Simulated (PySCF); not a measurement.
Delta-SCF ions had no search for a lower state. Excitations are Tamm–Dancoff values on a coarser integration grid. The basis has no diffuse functions, so Rydberg states are missing or too high.

Z-matrix (Å, degrees):
```
C
C 1 1.4067
H 2 1.0920 1 119.39
C 2 1.3955 3 119.62 1 178.55
H 4 1.0928 2 119.68 3 1.00
C 4 1.3977 5 120.07 2 179.48
H 6 1.0925 4 120.28 5 0.50
C 6 1.3977 7 120.28 4 180.00
H 8 1.0928 6 120.07 7 0.50
C 8 1.3955 9 119.68 6 -179.47
H 10 1.0920 8 119.62 9 1.01
C 1 1.4844 2 120.95 3 -1.50
C 12 1.4067 1 120.95 2 -36.89
H 13 1.0920 12 119.39 1 -1.50
C 13 1.3955 14 119.62 12 178.55
H 15 1.0928 13 119.68 14 1.01
C 15 1.3977 16 120.07 13 179.47
H 17 1.0925 15 120.28 16 0.50
C 17 1.3977 18 120.28 15 -179.99
H 19 1.0928 17 120.07 18 0.50
C 19 1.3955 20 119.68 17 -179.48
H 21 1.0920 19 119.62 20 1.00
```
Charge 0, multiplicity 1.

### Question
Estimate the dipole moment, S1–T1 gap (TDA), vertical ionisation energy (Delta-SCF), HOMO–LUMO gap and brightest of the four lowest singlets (TDA) that CAM-B3LYP-D3(BJ)/def2-SVP // B3LYP-D3(BJ)/def2-SVP (PySCF) returns for this input.

### Answer

```yaml
dipole_moment: 0.00 D
S1–T1 gap (TDA): 1.65 eV
vertical ionisation energy (Delta-SCF): 8.18 eV
HOMO–LUMO gap: 7.85 eV
brightest of the four lowest singlets (TDA): 5.45 eV
```
